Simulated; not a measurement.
The gradient vanishes at this geometry of [SbCl2]+.

```xyz
3

Sb     0.5268    -0.0285     0.6344
Cl     1.2393     0.3313    -1.5506
Cl    -1.7660    -0.3028     0.9162
```
Charge +1, spin multiplicity 3.

Q: Is this stationary point a minimum or a saddle point for B3LYP (VWN5)/def2-TZVP with def2 ECPs, unrestricted? Give the evidence from the Hessian.

A: Minimum. Harmonic wavenumbers (cm⁻¹): 87, 313, 321. At this level the state lies 2.56 eV above the end found at multiplicity 1. At this point <S²> = 2.01. Spin–orbit coupling is left out, which matters for heavy atoms.
